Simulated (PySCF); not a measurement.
Screening by computed properties: pick the candidate that meets the target.

All species are isolated and taken at one optimised geometry, non-relativistic unless stated; the electronic structure was computed with PySCF and density fitting.

The conformers computed, where there is a choice (atom-mapped SMILES and torsion angles):
- `[CH3:1][c:2]1[cH:3][cH:4][cH:5][c:6]([C:7]([F:8])=[C:9]([F:10])[F:11])[cH:12]1`: C5–C6–C7–F8 -1°
- `[CH2:1]=[CH:2][SiH2:3][C@@:4]([CH3:5])([Cl:6])[CH2:7][SiH3:8]`: C1–C2–Si3–C4 -114°, C2–Si3–C4–C5 179°, Si3–C4–C7–Si8 67°
- `[F:1]/[CH:2]=[C:3](\[F:4])[C@@H:5]([SiH3:6])[O:7][CH:8]([F:9])[F:10]`: C2–C3–C5–Si6 -92°, C3–C5–O7–C8 76°, C5–O7–C8–F9 150°
- `[CH2:1]=[C:2]([CH3:3])/[CH:4]=[CH:5]\[N:6]([SiH3:7])[SiH2:8][F:9]`: C1–C2–C4–C5 120°, C4–C5–N6–Si7 141°, C5–N6–Si8–F9 -152°
- `[CH3:1][P:2]([CH3:3])[P@@:4]1(=[O:5])[CH2:6][C@H:7]1[SiH3:8]`: C1–P2–P4–O5 -37°

The conformers of `CC(=S)CCC[SiH2]O` aren't listed.

(1) Wanted: HOMO–LUMO gap between 7 eV and 7.2 eV (PBE0/pcSseg-1) and HOMO energy below -6.8 eV (PBE0/pcSseg-1), at GFN2-xTB geometries. Which candidate meets both?
A. `F/C=C(\F)[C@@H]([SiH3])OC(F)F`
B. `Cc1cccc(C(F)=C(F)F)c1`
C. `F[C@@H]1C[C@]12CO[C@H]2F`
D. `CP(C)[P@@]1(=O)C[C@H]1[SiH3]`
E. `CC(=S)CCC[SiH2]O`
F. `C[C@](C[SiH3])([SiH2]C=C)Cl`
G. `C=C(C)/C=C\N([SiH3])[SiH2]F`

Answers

(1) A. Computed values:
```
                      species  HOMO–LUMO gap  HOMO energy
             CC(=S)CCC[SiH2]O        4.40 eV     -6.18 eV
        Cc1cccc(C(F)=C(F)F)c1        5.49 eV     -6.69 eV
  C=C(C)/C=C\N([SiH3])[SiH2]F        6.00 eV     -6.58 eV
 CP(C)[P@@]1(=O)C[C@H]1[SiH3]        6.71 eV     -6.97 eV
F/C=C(\F)[C@@H]([SiH3])OC(F)F        7.12 eV     -7.36 eV
  C[C@](C[SiH3])([SiH2]C=C)Cl        7.22 eV     -7.77 eV
     F[C@@H]1C[C@]12CO[C@H]2F        9.68 eV     -8.30 eV
```

Cost: 7 timed runs behind this (PBE0/pcSseg-1 NMR shielding; inputs of 14 to 21 atoms) took 39 s to 2.5 min of wall time each (median 56 s), on one thread of various AMD EPYC, Arm Neoverse and Intel Xeon processors (where recorded). Some hosts were shared with other jobs, which can slow a run.
